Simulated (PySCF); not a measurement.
From one molecule to another.

First species: Hf(C5H4Cl)Cl3, C5H4Cl4Hf (singlet state).
Cartesian coordinates in Å at the PBE0-D3(BJ)/def2-SVP level; atoms count from 1:
```
atom  x, y, z in Å
Hf1    0.0738    0.0294   -1.3554
C2     0.5295   -0.9860    0.8950
Cl3    1.4067   -2.4581    0.9462
C4    -0.8774   -0.8740    0.7806
C5    -1.1835    0.5081    0.7398
C6     0.0290    1.2356    0.8233
C7     1.0982    0.3112    0.9150
H8    -1.5767   -1.7059    0.7274
H9    -2.1799    0.9369    0.6378
H10    0.1258    2.3206    0.7983
H11    2.1602    0.5381    0.9837
Cl12   2.2940    0.0444   -2.1335
Cl13  -0.9557    1.8866   -2.3623
Cl14  -0.9633   -1.8307   -2.3527
```

Second species: N-tert-butylacetamide, C6H13NO.
SMILES: `O=C(NC(C)(C)C)C`

Levels: B3LYP/def2-SVPD for HOMO energy, LUMO energy, HOMO–LUMO gap and static isotropic polarisability; TDDFT B3LYP/def2-SVPD for lowest singlet excitation; TDA B3LYP/def2-SVPD for lowest triplet excitation (Tamm–Dancoff); ΔSCF B3LYP/def2-SVPD for vertical ionisation energy. Geometries: PBE0-D3(BJ)/def2-SVP. Each species is one conformer at its optimised geometry, gas phase (atoms past krypton carry core potentials, spin–orbit coupling is left out); the electronic structure was computed with PySCF and density fitting.

Dipoles, sizes and rotational constants follow the conformer. The torsions of the flexible species, by atom-mapped SMILES:
- `[CH3:1][C:2](=[O:3])[NH:4][C:5]([CH3:6])([CH3:7])[CH3:8]`: C1–C2–N4–C5 -179°, C2–N4–C5–C6 179°

Q: Which of the two has the higher S1 energy, and by how much?

A: The second: 5.55 eV against 4.49 eV, a difference of 1.06 eV.

Q: Which has the higher HOMO energy?

A: The second: -6.93 eV against -7.61 eV, a difference of 0.68 eV.

Q: Which has the higher T1 energy?

A: The second: 5.09 eV against 4.14 eV, a difference of 0.95 eV.

Q: Which of the two has the higher static isotropic polarisability, and by how much?

A: The first: 144.6 au against 86.4 au, a difference of 58.2 au.

Q: Which of the two has the higher vertical ionisation energy, and by how much?

A: The first: 9.38 eV against 9.22 eV, a difference of 0.16 eV.

Q: Which has the higher HOMO–LUMO gap?

A: The second: 6.99 eV against 5.43 eV, a difference of 1.56 eV.

Q: Which has the higher LUMO energy?

A: The second: 0.06 eV against -2.18 eV, a difference of 2.24 eV.

On the first: In wavenumbers S1 is 36200 cm⁻¹ (1 eV = 8065.54 cm⁻¹). No computed singlet falls in the visible range (750 to 380 nm, 1.65 to 3.26 eV); S1 lies 1.23 eV above its blue end. Atoms past krypton carry effective core potentials; spin–orbit coupling is left out.

On the second: The 10 singlets span 5.55 to 7.91 eV, and their oscillator strengths add up to 0.24. No computed singlet falls in the visible range (750 to 380 nm, 1.65 to 3.26 eV); S1 lies 2.29 eV above its blue end.

Of two timed runs behind this (TDDFT B3LYP/def2-SVPD; inputs of 14 to 21 atoms), the shorter needed 3.7 min of wall time and the longer 7.6 min, on one thread of Arm Neoverse V1 (where recorded). Some hosts were shared, so the times are rough.
